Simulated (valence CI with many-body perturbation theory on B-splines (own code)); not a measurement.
## E1 line list for Mc⁸²⁺

Level of theory: configuration interaction combined with many-body perturbation theory (CI+MBPT): five valence electrons over a frozen Dirac-Fock core [Ar] 3d10, radial functions for each j: 11 s, 11 p, 10 d, 8 f, 5 g, 2 h, with the one-electron correlation potential Σ1, the two-electron term Σ2, the three-electron term Σ3, Breit, model QED; selected CI, second order for the rest, scaled by the run's own slope (own B-spline code, finite nucleus).

The last digits are not significant, and no measured levels were compared; by estimate large intervals hold to a few tenths of a per cent, small ones and those within an open d or f shell to about a per cent. Among the levels kept, up to 2300 cm⁻¹ of a level comes from second order outside the variational space, and about a tenth of that is noise between levels of different J, which matters for small intervals. The start configuration was taken from a lighter ion of the sequence.

Lines 1 to 50 of 600 in falling wavelength, among levels below 2620.3 eV, chosen from the strongest by gf and those to the six lowest levels. Wavelengths and rates use the calculated energies. Electric multipoles are in the length gauge, E1 and E2 with the static RPA response of the core. Weak lines are less certain than strong ones. Lines between different terms over intervals too small for the method are left out, as are lines whose strength nearly cancels. Where a level lies close to another of its J and parity, the split of strength between their lines is uncertain. The highest levels of a list are the least certain.

Levels are named by their leading jj configuration (3d3/2^4 stands for four electrons in 3d with j = 3/2), which in mixed levels can hold well under half, so a name can repeat and another be missing. Letters in brackets count levels of one name in rising energy.

```
λ vac (nm)                               Upper                               Lower   A (s⁻¹)  S (a.u.) with core polarisation  S without
     11.43          (4s^2 4p1/2^2 5p1/2) J=1/2             (4s^2 4p1/2^2 5s) J=1/2  4.78e+10                         7.05e-02   7.15e-02
     6.774          (4s 4p1/2^2 4d3/2^2) J=5/2          (4s^2 4p1/2 4d3/2^2) J=3/2  2.81e+10                         2.58e-02   2.71e-02
     6.693  (4s 4p1/2^2 4d3/2 4f7/2) J=9/2 [a]  (4s^2 4p1/2 4d3/2 4f7/2) J=7/2 [b]  1.73e+10                         2.57e-02   2.69e-02
     6.626      (4s 4p1/2^2 4d3/2 4f5/2) J=9/2  (4s^2 4p1/2 4d3/2 4f5/2) J=7/2 [b]  3.21e+10                         4.60e-02   4.83e-02
     6.436      (4s 4p1/2^2 4p3/2 4d3/2) J=7/2  (4s^2 4p1/2 4p3/2 4d3/2) J=5/2 [b]  2.97e+10                         3.13e-02   3.29e-02
     6.404  (4s 4p1/2^2 4d3/2 4f5/2) J=7/2 [b]  (4s^2 4p1/2 4d3/2 4f5/2) J=5/2 [b]  3.77e+10                         3.91e-02   4.10e-02
     6.400     (4s 4p1/2^2 4d3/2 4f7/2) J=11/2  (4s^2 4p1/2 4d3/2 4f7/2) J=9/2 [b]  4.56e+10                         7.08e-02   7.42e-02
     6.324      (4s 4p1/2^2 4d3/2 4d5/2) J=9/2  (4s^2 4p1/2 4p3/2 4f5/2) J=7/2 [b]  3.24e+10                         4.04e-02   4.24e-02
     6.320  (4s 4p1/2^2 4d3/2 4f7/2) J=7/2 [b]  (4s^2 4p1/2 4d3/2 4f7/2) J=7/2 [b]  2.41e+10                         2.40e-02   2.52e-02
     6.293  (4s 4p1/2^2 4d3/2 4f7/2) J=9/2 [b]  (4s^2 4p1/2 4d3/2 4f7/2) J=9/2 [b]  1.72e+10                         2.12e-02   2.23e-02
     6.221      (4s 4p1/2^2 4d3/2 4f7/2) J=3/2  (4s^2 4p1/2 4d3/2 4f7/2) J=5/2 [b]  3.58e+10                         1.70e-02   1.78e-02
     6.169  (4s 4p1/2^2 4d3/2 4f5/2) J=3/2 [b]  (4s^2 4p1/2 4d3/2 4f5/2) J=3/2 [b]  3.52e+10                         1.63e-02   1.71e-02
     6.135      (4s 4p1/2^2 4p3/2 4f5/2) J=9/2  (4s^2 4p1/2 4d3/2 4d5/2) J=7/2 [b]  4.28e+10                         4.87e-02   5.11e-02
     6.046          (4s 4p1/2^2 4d3/2^2) J=1/2          (4s^2 4p1/2 4d3/2^2) J=1/2  8.28e+10                         1.81e-02   1.90e-02
     6.002      (4s 4p1/2^2 4p3/2 4d5/2) J=9/2      (4s^2 4p1/2 4p3/2 4d5/2) J=9/2  3.19e+10                         3.40e-02   3.57e-02
     5.997  (4s 4p1/2^2 4p3/2 4d5/2) J=7/2 [a]  (4s^2 4p1/2 4p3/2 4d5/2) J=7/2 [b]  1.88e+10                         1.60e-02   1.68e-02
     5.996  (4s 4p1/2^2 4d3/2 4d5/2) J=7/2 [b]  (4s^2 4p1/2 4p3/2 4f5/2) J=7/2 [b]  1.96e+10                         1.67e-02   1.75e-02
     5.938     (4s 4p1/2^2 4p3/2 4f7/2) J=11/2     (4s^2 4p1/2 4p3/2 4f7/2) J=11/2  3.56e+10                         4.42e-02   4.63e-02
     5.899  (4s 4p1/2^2 4d3/2 4f5/2) J=5/2 [a]  (4s^2 4p1/2 4d3/2 4f5/2) J=3/2 [a]  3.89e+10                         2.37e-02   2.48e-02
     5.887          (4s 4p1/2^2 4d5/2^2) J=9/2          (4s^2 4p1/2 4d5/2^2) J=9/2  3.70e+10                         3.73e-02   3.91e-02
     5.884  (4s 4p1/2^2 4p3/2 4d5/2) J=7/2 [a]  (4s^2 4p1/2 4p3/2 4d5/2) J=5/2 [b]  2.60e+10                         2.09e-02   2.20e-02
     5.854          (4s 4p1/2^2 4p3/2^2) J=5/2          (4s^2 4p1/2 4p3/2^2) J=5/2  3.63e+10                         2.16e-02   2.27e-02
     5.837  (4s 4p1/2^2 4p3/2 4f7/2) J=9/2 [a]  (4s^2 4p1/2 4p3/2 4f7/2) J=9/2 [b]  2.93e+10                         2.88e-02   3.02e-02
     5.794  (4s 4p1/2^2 4p3/2 4f7/2) J=9/2 [a]  (4s^2 4p1/2 4p3/2 4f7/2) J=7/2 [b]  2.77e+10                         2.66e-02   2.79e-02
     5.790          (4s 4p1/2^2 4d5/2^2) J=9/2          (4s^2 4p1/2 4d5/2^2) J=7/2  5.93e+10                         5.68e-02   5.96e-02
     5.751          (4s 4p1/2^2 4d5/2^2) J=5/2          (4s^2 4p1/2 4d5/2^2) J=5/2  3.69e+10                         2.08e-02   2.18e-02
     5.746          (4s 4p1/2^2 4d3/2^2) J=3/2          (4s^2 4p1/2 4d3/2^2) J=5/2  7.37e+10                         2.76e-02   2.90e-02
     5.740  (4s 4p1/2^2 4d3/2 4f7/2) J=7/2 [a]  (4s^2 4p1/2 4d3/2 4f7/2) J=5/2 [a]  2.68e+10                         2.00e-02   2.09e-02
     5.734     (4s 4p1/2^2 4p3/2 4f7/2) J=11/2  (4s^2 4p1/2 4p3/2 4f7/2) J=9/2 [a]  6.83e+10                         7.63e-02   7.99e-02
     5.729  (4s 4p1/2^2 4p3/2 4d3/2) J=5/2 [b]  (4s^2 4p1/2 4p3/2 4d3/2) J=5/2 [b]  2.68e+10                         1.49e-02   1.56e-02
     5.728  (4s 4p1/2^2 4d3/2 4d5/2) J=7/2 [a]  (4s^2 4p1/2 4d3/2 4d5/2) J=5/2 [a]  2.36e+10                         1.75e-02   1.84e-02
     5.727  (4s 4p1/2^2 4d3/2 4f5/2) J=3/2 [b]      (4s^2 4p1/2 4d3/2 4f5/2) J=1/2  5.35e+10                         1.98e-02   2.08e-02
     5.722  (4s 4p1/2^2 4d3/2 4f5/2) J=3/2 [a]  (4s^2 4p1/2 4d3/2 4f5/2) J=5/2 [a]  7.87e+10                         2.91e-02   3.05e-02
     5.717      (4s 4p1/2^2 4p3/2 4d5/2) J=9/2  (4s^2 4p1/2 4p3/2 4d5/2) J=7/2 [a]  5.61e+10                         5.18e-02   5.43e-02
     5.696      (4s 4p1/2^2 4p3/2 4f5/2) J=9/2      (4s^2 4p1/2 4p3/2 4f5/2) J=9/2  4.31e+10                         3.93e-02   4.12e-02
     5.695          (4s 4p1/2^2 4d5/2^2) J=5/2          (4s^2 4p1/2 4d5/2^2) J=3/2  4.21e+10                         2.30e-02   2.41e-02
     5.693  (4s 4p1/2^2 4d3/2 4f7/2) J=5/2 [a]      (4s^2 4p1/2 4d3/2 4f7/2) J=3/2  4.37e+10                         2.39e-02   2.50e-02
     5.692  (4s 4p1/2^2 4p3/2 4f7/2) J=7/2 [a]  (4s^2 4p1/2 4p3/2 4f7/2) J=5/2 [a]  5.26e+10                         3.83e-02   4.01e-02
     5.690  (4s 4p1/2^2 4p3/2 4d5/2) J=5/2 [a]  (4s^2 4p1/2 4p3/2 4d5/2) J=5/2 [a]  4.45e+10                         2.43e-02   2.55e-02
     5.659  (4s 4p1/2^2 4p3/2 4f7/2) J=7/2 [a]  (4s^2 4p1/2 4p3/2 4f7/2) J=7/2 [a]  3.04e+10                         2.17e-02   2.28e-02
     5.652  (4s 4p1/2^2 4p3/2 4f7/2) J=9/2 [a]  (4s^2 4p1/2 4p3/2 4f7/2) J=7/2 [a]  3.66e+10                         3.26e-02   3.42e-02
     5.647  (4s 4p1/2^2 4d3/2 4d5/2) J=5/2 [a]  (4s^2 4p1/2 4d3/2 4d5/2) J=5/2 [a]  3.74e+10                         1.99e-02   2.09e-02
     5.647            (4s 4p1/2 4p3/2^3) J=5/2                (4s^2 4p3/2^3) J=3/2  5.79e+10                         3.09e-02   3.24e-02
     5.640  (4s 4p1/2^2 4p3/2 4f5/2) J=5/2 [a]  (4s^2 4p1/2 4p3/2 4f5/2) J=5/2 [a]  2.98e+10                         1.58e-02   1.66e-02
     5.640  (4s 4p1/2^2 4p3/2 4f5/2) J=7/2 [a]  (4s^2 4p1/2 4p3/2 4f5/2) J=5/2 [a]  2.51e+10                         1.77e-02   1.86e-02
     5.640  (4s 4p1/2^2 4d3/2 4d5/2) J=7/2 [a]  (4s^2 4p1/2 4d3/2 4d5/2) J=7/2 [a]  4.34e+10                         3.07e-02   3.22e-02
     5.636  (4s 4p1/2^2 4p3/2 4f5/2) J=5/2 [a]  (4s^2 4p1/2 4p3/2 4f5/2) J=7/2 [a]  3.94e+10                         2.09e-02   2.19e-02
     5.636  (4s 4p1/2^2 4p3/2 4f5/2) J=7/2 [a]  (4s^2 4p1/2 4p3/2 4f5/2) J=7/2 [a]  4.30e+10                         3.04e-02   3.19e-02
     5.634  (4s 4p1/2^2 4p3/2 4d3/2) J=5/2 [a]  (4s^2 4p1/2 4p3/2 4d3/2) J=5/2 [a]  4.53e+10                         2.40e-02   2.51e-02
     5.632      (4s 4p1/2^2 4p3/2 4f7/2) J=3/2  (4s^2 4p1/2 4p3/2 4f7/2) J=5/2 [b]  8.03e+10                         2.83e-02   2.97e-02
```

Time and hardware: the calculation behind this took 4.6 min of wall time on one thread of Arm Neoverse V1. The host was shared with other jobs.
